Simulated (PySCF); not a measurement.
Ligand exchange on a metal centre used in film growth or etching (Ti OCH3-SH). Gas-phase values, no solvent. One relaxed conformer stands for each flexible species; it need not be the lowest.

Computed with B3LYP-D3(BJ)/def2-TZVP // BP86-D3(BJ)/def2-SVP run with PySCF 2.14.0. B3LYP has the VWN-RPA correlation part, as in Gaussian. 

```json
[
 {"species": "0 of 4 OCH3 replaced by SH ([Ti(OCH3)4])", "mean distance from the central atom to its bonded neighbours (Å)": "1.801", "LUMO (eV)": "-1.11", "charge on the central atom (meta-Löwdin) (e)": "1.41", "charge on the central atom (Mulliken) (e)": "1.57"},
 {"species": "2 of 4 OCH3 replaced by SH", "mean distance from the central atom to its bonded neighbours (Å)": "___", "LUMO (eV)": "-2.15", "charge on the central atom (meta-Löwdin) (e)": "1.22", "charge on the central atom (Mulliken) (e)": "1.23"},
 {"species": "3 of 4 OCH3 replaced by SH ([Ti(OCH3)(SH)3])", "mean distance from the central atom to its bonded neighbours (Å)": "2.161", "LUMO (eV)": "-2.78", "charge on the central atom (meta-Löwdin) (e)": "___", "charge on the central atom (Mulliken) (e)": "1.02"},
 {"species": "4 of 4 OCH3 replaced by SH ([Ti(SH)4])", "mean distance from the central atom to its bonded neighbours (Å)": "___", "LUMO (eV)": "___", "charge on the central atom (meta-Löwdin) (e)": "1.01", "charge on the central atom (Mulliken) (e)": "0.75"}
]
```

Fill in the missing entries.


- 2 of 4 OCH3 replaced by SH, mean distance from the central atom to its bonded neighbours (Å): 2.044
- 3 of 4 OCH3 replaced by SH ([Ti(OCH3)(SH)3]), charge on the central atom (meta-Löwdin) (e): 1.12
- 4 of 4 OCH3 replaced by SH ([Ti(SH)4]), mean distance from the central atom to its bonded neighbours (Å): 2.277
- 4 of 4 OCH3 replaced by SH ([Ti(SH)4]), LUMO (eV): -3.20
